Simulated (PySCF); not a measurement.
Predicted microwave data (PBE0/pcSseg-1 in PySCF (dipole) on a GFN2-xTB geometry, gas phase) for one isomer of C5H10O3Si:

```
Rotational constants : A = 3196, B = 802.7, C = 671.1 MHz
Dipole components    : |μa| = 3.56 D, |μb| = 0.94 D, |μc| = 0.33 D
Inertial defect      : -34.68 u·Å²
κ                    : -0.90
```

Question: Which structure is it? (One computed conformer of each.)
A. `[CH3:1][CH2:2][C@H:3]1[O:4][C:5](=[O:6])[O:7][CH2:8][SiH2:9]1` with C1–C2–C3–O4 59°, C2–C3–O4–C5 63°, C3–O4–C5–O6 -137°, O4–C5–O7–C8 25°, C5–O7–C8–Si9 -58°
B. `[CH3:1][C@@H:2]1[CH2:3][O:4][C:5](=[O:6])[O:7][C@@H:8]1[SiH3:9]` with C1–C2–C3–O4 -175°, C2–C3–O4–C5 24°, C3–O4–C5–O6 -178°, O4–C5–O7–C8 4°
C. `[O:1]=[C:2]1[CH2:3][O:4][C@H:5]([CH2:6][CH2:7][OH:8])[SiH2:9]1` with O4–C5–C6–C7 -173°, C5–C6–C7–O8 58°, C6–C7–O8–H -169°, O1–C2–C3–O4 -166°, C2–C3–O4–C5 -42°, C3–O4–C5–C6 168°, O4–C5–Si9–C2 -29°
D. `[CH3:1][O:2][CH2:3][C@H:4]1[O:5][CH2:6][C:7](=[O:8])[SiH2:9]1` with C1–O2–C3–C4 174°, O2–C3–C4–O5 -149°, C3–C4–O5–C6 165°, C4–O5–C6–C7 -43°, O5–C6–C7–O8 -166°, C6–C7–Si9–C4 8°
E. `[CH3:1][O:2][C@@H:3]1[C@@H:4]([SiH3:5])[C@H:6]1[O:7][CH:8]=[O:9]` with C1–O2–C3–C4 154°, C4–C6–O7–C8 159°, C6–O7–C8–O9 0°

Answer: D. It is COC[C@H]1OCC(=O)[SiH2]1, an asymmetric top, point group C1. The candidates at the same level (rigid rotor, commonest isotopes):

```json
{"SMILES": "COC[C@H]1OCC(=O)[SiH2]1", "A (MHz)": "3196", "B (MHz)": "802.7", "C (MHz)": "671.1", "μa (D)": "3.56", "μb (D)": "0.94", "μc (D)": "0.33", "Δ (u·Å²)": "-34.68", "point group": "C1", "rotor": "asymmetric top"}
{"SMILES": "CO[C@@H]1[C@@H]([SiH3])[C@H]1OC=O", "A (MHz)": "1574", "B (MHz)": "1116", "C (MHz)": "699.5", "μa (D)": "0.73", "μb (D)": "0.40", "μc (D)": "0.35", "Δ (u·Å²)": "-51.75", "point group": "C1", "rotor": "asymmetric top"}
{"SMILES": "C[C@@H]1COC(=O)O[C@@H]1[SiH3]", "A (MHz)": "1929", "B (MHz)": "1220", "C (MHz)": "902.8", "μa (D)": "6.19", "μb (D)": "1.87", "μc (D)": "0.06", "Δ (u·Å²)": "-116.60", "point group": "C1", "rotor": "asymmetric top"}
{"SMILES": "CC[C@H]1OC(=O)OC[SiH2]1", "A (MHz)": "1700", "B (MHz)": "1437", "C (MHz)": "892.8", "μa (D)": "2.11", "μb (D)": "4.82", "μc (D)": "0.01", "Δ (u·Å²)": "-82.97", "point group": "C1", "rotor": "asymmetric top"}
{"SMILES": "O=C1CO[C@H](CCO)[SiH2]1", "A (MHz)": "2769", "B (MHz)": "954.5", "C (MHz)": "740.4", "μa (D)": "5.06", "μb (D)": "0.21", "μc (D)": "1.62", "Δ (u·Å²)": "-29.45", "point group": "C1", "rotor": "asymmetric top"}
```

`CC[C@H]1OC(=O)OC[SiH2]1` has B 79 % too high; `C[C@@H]1COC(=O)O[C@@H]1[SiH3]` has B 52 % too high; `O=C1CO[C@H](CCO)[SiH2]1` has B 19 % too high; `CO[C@@H]1[C@@H]([SiH3])[C@H]1OC=O` has A 51 % too low. No structure here is proved a minimum.

Cost: 5 timed runs behind this (PBE0/pcSseg-1 NMR shielding; inputs of 19 atoms) needed 64 s to 2.6 min of wall time each (median 75 s), on one thread of various AMD EPYC, Arm Neoverse and Intel Xeon processors. The hosts were shared with other jobs.
